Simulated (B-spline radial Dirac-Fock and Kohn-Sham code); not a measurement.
## Magnetic form factor of the 3d shell of Es⁷⁷⁺

System: Es⁷⁷⁺ in the configuration [Ar] 3d4.

Model: configuration-average Dirac-Fock orbitals. Program: a radial B-spline solver. ⟨j_K⟩ is the integral of the 3d radial density with the spherical Bessel function j_K(4πsr), s = sin θ/λ.

```
s (Å⁻¹)    ⟨j0⟩    ⟨j2⟩    ⟨j4⟩
      0  1.0000  0.0000  0.0000
   0.05  0.9997  0.0001  0.0000
    0.1  0.9988  0.0005  0.0000
   0.15  0.9973  0.0011  0.0000
    0.2  0.9953  0.0019  0.0000
   0.25  0.9926  0.0029  0.0000
    0.3  0.9894  0.0042  0.0000
   0.35  0.9856  0.0057  0.0000
    0.4  0.9812  0.0075  0.0000
   0.45  0.9763  0.0094  0.0000
    0.5  0.9708  0.0116  0.0001
    0.6  0.9582  0.0166  0.0001
    0.7  0.9436  0.0223  0.0002
    0.8  0.9270  0.0287  0.0003
    0.9  0.9085  0.0359  0.0005
      1  0.8882  0.0436  0.0008
    1.1  0.8664  0.0518  0.0012
    1.2  0.8431  0.0605  0.0017
    1.4  0.7926  0.0789  0.0029
    1.6  0.7381  0.0980  0.0048
```

Radial moments of the shell: ⟨r²⟩ = 0.01608, ⟨r⁴⟩ = 0.0004323, ⟨r⁶⟩ = 1.747e-05 in powers of bohr.

Values without a named source are computed, but for edge energies of neutral atoms, which are taken from tables.
